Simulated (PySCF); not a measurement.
PySCF job for C3H5ClGe, SMILES ClC=C=[CH][GeH3], B3LYP/def2-TZVP. Coordinates come from a r2SCAN-D4/def2-SVP optimisation. The structure was generated by enumeration; whether it is a known compound was not checked.

```python
import numpy as np
from pyscf import gto, scf, dft, lo
from pyscf.data import radii
from pyscf.prop.polarizability import rks as pol

mol = gto.M(
    atom='''
    Cl    3.09180893    0.10027287   -0.74190488
    C     1.89782982   -0.91815612    0.02622594
    C     0.80971471   -0.43938768    0.58241094
    C    -0.30397400    0.02298369    1.09251966
    Ge   -1.92966883    0.22315300    0.02959664
    H     2.14541992   -1.98371657    0.00665472
    H    -0.33244795    0.31593335    2.15303223
    H    -3.05106401   -0.61552278    0.66229922
    H    -2.35534098    1.69908302    0.03216600
    H    -1.63933921   -0.25395122   -1.39580119
    ''',
    basis='def2-TZVP',
    charge=0,
    spin=0,
    max_memory=1600,
    verbose=4,
)
mf = dft.RKS(mol, xc='b3lyp').density_fit(auxbasis='def2-universal-jkfit')
mf.grids.level = 3
mf.conv_tol = 1e-10
mf.max_cycle = 100
mf.kernel()
mf.analyze()

# [left out here: the lines that compute and print the populations, bond orders and multipoles]
```

Output:

```
[...]
MO #143 energy= 2.30508145152105   occ= 0
MO #144 energy= 2.32096546937351   occ= 0
MO #145 energy= 2.33794775442683   occ= 0
MO #146 energy= 2.39116303241175   occ= 0
MO #147 energy= 2.42303335331507   occ= 0
MO #148 energy= 2.50878698419914   occ= 0
MO #149 energy= 2.53617816050597   occ= 0
MO #150 energy= 2.54533892012086   occ= 0
MO #151 energy= 2.58199286214968   occ= 0
MO #152 energy= 2.60829894090918   occ= 0
MO #153 energy= 2.61558914463047   occ= 0
MO #154 energy= 2.6340069697189    occ= 0
MO #155 energy= 2.66198742739552   occ= 0
MO #156 energy= 2.69043522559843   occ= 0
MO #157 energy= 2.70315045667268   occ= 0
MO #158 energy= 2.72492924870831   occ= 0
MO #159 energy= 2.78478272733049   occ= 0
MO #160 energy= 2.81061395765171   occ= 0
MO #161 energy= 2.82749465475671   occ= 0
MO #162 energy= 2.88137877569464   occ= 0
MO #163 energy= 2.88305526630775   occ= 0
MO #164 energy= 2.92302354418113   occ= 0
MO #165 energy= 2.9488980984058    occ= 0
MO #166 energy= 2.9661283989678    occ= 0
MO #167 energy= 2.98850115006973   occ= 0
MO #168 energy= 3.0229292206395    occ= 0
MO #169 energy= 3.05074444520871   occ= 0
MO #170 energy= 3.06205658883673   occ= 0
MO #171 energy= 3.10189476192845   occ= 0
MO #172 energy= 3.13167039935604   occ= 0
MO #173 energy= 3.14427722332089   occ= 0
MO #174 energy= 3.1854282618227    occ= 0
MO #175 energy= 3.22486401756878   occ= 0
MO #176 energy= 3.28440791363183   occ= 0
MO #177 energy= 3.31389405927075   occ= 0
MO #178 energy= 3.33603207738629   occ= 0
MO #179 energy= 3.42976814150187   occ= 0
MO #180 energy= 3.47195682719562   occ= 0
MO #181 energy= 3.48620883996349   occ= 0
MO #182 energy= 3.51600037726498   occ= 0
MO #183 energy= 3.57038055342404   occ= 0
MO #184 energy= 3.58446391287204   occ= 0
MO #185 energy= 3.7558345213142    occ= 0
MO #186 energy= 3.8411428532506    occ= 0
MO #187 energy= 3.97041165914877   occ= 0
MO #188 energy= 4.02298198148679   occ= 0
MO #189 energy= 4.12806571516483   occ= 0
MO #190 energy= 4.27864072634039   occ= 0
MO #191 energy= 4.32676508250454   occ= 0
MO #192 energy= 4.33460151643794   occ= 0
MO #193 energy= 4.36547313167943   occ= 0
MO #194 energy= 4.36880516387312   occ= 0
MO #195 energy= 4.49521455227613   occ= 0
MO #196 energy= 4.77600206747674   occ= 0
MO #197 energy= 4.9097135893496    occ= 0
MO #198 energy= 4.95829713653439   occ= 0
MO #199 energy= 5.01069875397798   occ= 0
MO #200 energy= 5.23667067715618   occ= 0
MO #201 energy= 6.00703046221253   occ= 0
MO #202 energy= 10.693307766405    occ= 0
MO #203 energy= 10.7396425606414   occ= 0
MO #204 energy= 11.2120892972019   occ= 0
MO #205 energy= 22.2933441471132   occ= 0
MO #206 energy= 22.4369524200097   occ= 0
MO #207 energy= 23.3380103786844   occ= 0
MO #208 energy= 25.2441587648697   occ= 0
 ** Mulliken pop on meta-lowdin orthogonal AOs  **
 ** Mulliken pop  **
pop of  0 Cl 1s           1.99999
pop of  0 Cl 2s           1.99969
pop of  0 Cl 3s           1.86904
pop of  0 Cl 4s           0.00325
pop of  0 Cl 5s           0.00019
pop of  0 Cl 2px          1.99991
pop of  0 Cl 2py          1.99991
pop of  0 Cl 2pz          1.99992
pop of  0 Cl 3px          1.61412
pop of  0 Cl 3py          1.73029
pop of  0 Cl 3pz          1.80104
pop of  0 Cl 4px          0.00340
pop of  0 Cl 4py          0.00341
pop of  0 Cl 4pz          0.00219
pop of  0 Cl 5px          0.00023
pop of  0 Cl 5py          0.00018
pop of  0 Cl 5pz          0.00017
pop of  0 Cl 6px          0.00009
pop of  0 Cl 6py          0.00012
pop of  0 Cl 6pz          0.00006
pop of  0 Cl 3dxy         0.00521
pop of  0 Cl 3dyz         0.00290
pop of  0 Cl 3dz^2        0.00296
pop of  0 Cl 3dxz         0.00390
pop of  0 Cl 3dx2-y2      0.00169
pop of  0 Cl 4dxy         0.00008
pop of  0 Cl 4dyz         0.00007
pop of  0 Cl 4dz^2        0.00003
pop of  0 Cl 4dxz         0.00008
pop of  0 Cl 4dx2-y2      0.00032
pop of  0 Cl 4f-3         0.00022
pop of  0 Cl 4f-2         0.00032
pop of  0 Cl 4f-1         0.00008
pop of  0 Cl 4f+0         0.00013
pop of  0 Cl 4f+1         0.00011
pop of  0 Cl 4f+2         0.00009
pop of  0 Cl 4f+3         0.00014
pop of  1 C 1s            1.99989
pop of  1 C 2s            0.99434
pop of  1 C 3s            0.00539
pop of  1 C 4s            0.00130
pop of  1 C 5s            0.00013
pop of  1 C 2px           1.00663
pop of  1 C 2py           1.04502
pop of  1 C 2pz           1.08601
pop of  1 C 3px           0.00616
pop of  1 C 3py           0.00459
pop of  1 C 3pz           0.00365
pop of  1 C 4px           0.00155
pop of  1 C 4py           0.00092
pop of  1 C 4pz           0.00066
pop of  1 C 3dxy          0.00240
pop of  1 C 3dyz          0.00133
pop of  1 C 3dz^2         0.00203
pop of  1 C 3dxz          0.00259
pop of  1 C 3dx2-y2       0.00188
pop of  1 C 4dxy          0.00012
pop of  1 C 4dyz          0.00005
pop of  1 C 4dz^2         0.00015
pop of  1 C 4dxz          0.00012
pop of  1 C 4dx2-y2       0.00026
pop of  1 C 4f-3          0.00079
pop of  1 C 4f-2          0.00090
pop of  1 C 4f-1          0.00042
pop of  1 C 4f+0          0.00049
pop of  1 C 4f+1          0.00047
pop of  1 C 4f+2          0.00041
pop of  1 C 4f+3          0.00033
pop of  2 C 1s            1.99988
pop of  2 C 2s            0.95179
pop of  2 C 3s            0.00614
pop of  2 C 4s            0.00089
pop of  2 C 5s            0.00023
pop of  2 C 2px           1.04699
pop of  2 C 2py           0.96318
pop of  2 C 2pz           0.98181
pop of  2 C 3px           0.00450
pop of  2 C 3py           0.00382
pop of  2 C 3pz           0.00440
pop of  2 C 4px           0.00094
pop of  2 C 4py           0.00041
pop of  2 C 4pz           0.00040
pop of  2 C 3dxy          0.00120
pop of  2 C 3dyz          0.00045
pop of  2 C 3dz^2         0.00058
pop of  2 C 3dxz          0.00121
pop of  2 C 3dx2-y2       0.00112
pop of  2 C 4dxy          0.00024
pop of  2 C 4dyz          0.00010
pop of  2 C 4dz^2         0.00014
pop of  2 C 4dxz          0.00021
pop of  2 C 4dx2-y2       0.00017
pop of  2 C 4f-3          0.00117
pop of  2 C 4f-2          0.00088
pop of  2 C 4f-1          0.00008
pop of  2 C 4f+0          0.00066
pop of  2 C 4f+1          0.00035
pop of  2 C 4f+2          0.00080
pop of  2 C 4f+3          0.00047
pop of  3 C 1s            1.99989
pop of  3 C 2s            1.04265
pop of  3 C 3s            0.00319
pop of  3 C 4s            0.00181
pop of  3 C 5s            0.00021
pop of  3 C 2px           1.11334
pop of  3 C 2py           1.02844
pop of  3 C 2pz           1.11492
pop of  3 C 3px           0.00360
pop of  3 C 3py           0.00283
pop of  3 C 3pz           0.00268
pop of  3 C 4px           0.00183
pop of  3 C 4py           0.00071
pop of  3 C 4pz           0.00083
pop of  3 C 3dxy          0.00104
pop of  3 C 3dyz          0.00062
pop of  3 C 3dz^2         0.00088
pop of  3 C 3dxz          0.00130
pop of  3 C 3dx2-y2       0.00152
pop of  3 C 4dxy          0.00017
pop of  3 C 4dyz          0.00006
pop of  3 C 4dz^2         0.00028
pop of  3 C 4dxz          0.00017
pop of  3 C 4dx2-y2       0.00021
pop of  3 C 4f-3          0.00037
pop of  3 C 4f-2          0.00024
pop of  3 C 4f-1          0.00036
pop of  3 C 4f+0          0.00062
pop of  3 C 4f+1          0.00010
pop of  3 C 4f+2          0.00045
pop of  3 C 4f+3          0.00030
pop of  4 Ge 1s           1.99998
pop of  4 Ge 2s           1.99968
pop of  4 Ge 3s           1.99895
pop of  4 Ge 4s           1.14244
pop of  4 Ge 5s           0.00394
pop of  4 Ge 6s           0.00110
pop of  4 Ge 2px          1.99995
pop of  4 Ge 2py          1.99995
pop of  4 Ge 2pz          1.99995
pop of  4 Ge 3px          1.99980
pop of  4 Ge 3py          1.99983
pop of  4 Ge 3pz          1.99981
pop of  4 Ge 4px          0.74161
pop of  4 Ge 4py          0.85997
pop of  4 Ge 4pz          0.81145
pop of  4 Ge 5px          0.00826
pop of  4 Ge 5py          0.00845
pop of  4 Ge 5pz          0.00834
pop of  4 Ge 6px          0.00014
pop of  4 Ge 6py          0.00013
pop of  4 Ge 6pz          0.00015
pop of  4 Ge 3dxy         1.99916
pop of  4 Ge 3dyz         1.99929
pop of  4 Ge 3dz^2        1.99905
pop of  4 Ge 3dxz         1.99911
pop of  4 Ge 3dx2-y2      1.99912
pop of  4 Ge 4dxy         0.00287
pop of  4 Ge 4dyz         0.00168
pop of  4 Ge 4dz^2        0.00262
pop of  4 Ge 4dxz         0.00252
pop of  4 Ge 4dx2-y2      0.00260
pop of  4 Ge 5dxy         0.00081
pop of  4 Ge 5dyz         0.00058
pop of  4 Ge 5dz^2        0.00064
pop of  4 Ge 5dxz         0.00058
pop of  4 Ge 5dx2-y2      0.00069
pop of  4 Ge 6dxy         0.00023
pop of  4 Ge 6dyz         0.00012
pop of  4 Ge 6dz^2        0.00052
pop of  4 Ge 6dxz         0.00023
pop of  4 Ge 6dx2-y2      0.00025
pop of  4 Ge 4f-3         0.00041
pop of  4 Ge 4f-2         0.00012
pop of  4 Ge 4f-1         0.00037
pop of  4 Ge 4f+0         0.00050
pop of  4 Ge 4f+1         0.00019
pop of  4 Ge 4f+2         0.00021
pop of  4 Ge 4f+3         0.00037
pop of  5 H 1s            0.83852
pop of  5 H 2s            0.00636
pop of  5 H 3s            0.00329
pop of  5 H 2px           0.00028
pop of  5 H 2py           0.00075
pop of  5 H 2pz           0.00022
pop of  6 H 1s            0.84610
pop of  6 H 2s            0.00538
pop of  6 H 3s            0.00293
pop of  6 H 2px           0.00010
pop of  6 H 2py           0.00021
pop of  6 H 2pz           0.00070
pop of  7 H 1s            1.05717
pop of  7 H 2s            0.00320
pop of  7 H 3s            0.00050
pop of  7 H 2px           0.00124
pop of  7 H 2py           0.00074
pop of  7 H 2pz           0.00046
pop of  8 H 1s            1.05530
pop of  8 H 2s            0.00329
pop of  8 H 3s            0.00050
pop of  8 H 2px           0.00020
pop of  8 H 2py           0.00221
pop of  8 H 2pz           0.00004
pop of  9 H 1s            1.04807
pop of  9 H 2s            0.00340
pop of  9 H 3s            0.00037
pop of  9 H 2px           0.00014
pop of  9 H 2py           0.00026
pop of  9 H 2pz           0.00203
 [note: PySCF takes these on meta-Lowdin orbitals]
 ** Mulliken atomic charges  **
charge of    0Cl =     -0.04553
charge of    1C =     -0.17098
charge of    2C =      0.02481
charge of    3C =     -0.32564
charge of    4Ge =      0.40131
charge of    5H =      0.15059
charge of    6H =      0.14457
charge of    7H =     -0.06332
charge of    8H =     -0.06154
charge of    9H =     -0.05427
Dipole moment(X, Y, Z, Debye): -1.34541, -0.57072,  0.81202
Mulliken charges [-0.093  -0.1533  0.0261 -0.2325  0.1929  0.1538  0.1436 -0.016  -0.0137
 -0.0079] spin [0. 0. 0. 0. 0. 0. 0. 0. 0. 0.]
lowdin charges [ 0.3403 -0.464  -0.1211 -0.3108  0.4336  0.1384  0.1535 -0.0591 -0.058
 -0.0528] spin [0. 0. 0. 0. 0. 0. 0. 0. 0. 0.]
meta_lowdin charges [-0.0455 -0.171   0.0248 -0.3256  0.4013  0.1506  0.1446 -0.0633 -0.0615
 -0.0543] spin [0. 0. 0. 0. 0. 0. 0. 0. 0. 0.]
IAO charges [-0.0257 -0.2218  0.0292 -0.4039  0.5308  0.1806  0.1738 -0.0915 -0.0897
 -0.0819] spin [0. 0. 0. 0. 0. 0. 0. 0. 0. 0.]
bond order Cl1-C2: Mayer 1.124, Wiberg (Lowdin) 1.676
bond order Cl1-C3: Mayer 0.013, Wiberg (Lowdin) 0.224
bond order C2-C3: Mayer 1.896, Wiberg (Lowdin) 2.083
bond order C2-C4: Mayer 0.057, Wiberg (Lowdin) 0.326
bond order C3-C4: Mayer 1.975, Wiberg (Lowdin) 2.119
bond order C3-Ge5: Mayer 0.043, Wiberg (Lowdin) 0.249
bond order C4-Ge5: Mayer 0.874, Wiberg (Lowdin) 1.086
bond order C2-H6: Mayer 0.927, Wiberg (Lowdin) 0.858
bond order C3-H6: Mayer -0.002, Wiberg (Lowdin) 0.125
bond order C3-H7: Mayer 0.012, Wiberg (Lowdin) 0.127
bond order C4-H7: Mayer 0.908, Wiberg (Lowdin) 0.823
bond order Ge5-H8: Mayer 0.939, Wiberg (Lowdin) 0.951
bond order Ge5-H9: Mayer 0.939, Wiberg (Lowdin) 0.951
bond order Ge5-H10: Mayer 0.947, Wiberg (Lowdin) 0.953
dipole / D [-1.3454 -0.5707  0.812 ] traceless quadrupole (Buckingham) / D A [[-4.0383 -3.06    0.3703]
 [-3.06    2.5078  0.7107]
 [ 0.3703  0.7107  1.5305]]
ESP charges [-0.0443 -0.301   0.0947 -0.2637  0.2908  0.2197  0.1695 -0.0702 -0.0563
 -0.0392]
Isotropic polarizability 85.0576913013
Polarizability anisotropy 57.6660224098
 [note: both in bohr^3. This anisotropy is taken from the diagonal elements only, in the input frame; it leaves out xy = -9.74, xz = -17.40 and yz = 1.21, so the rotationally invariant anisotropy is larger]
```

The calculation finished and met its thresholds.

Cost: around 80 core-seconds (rough).
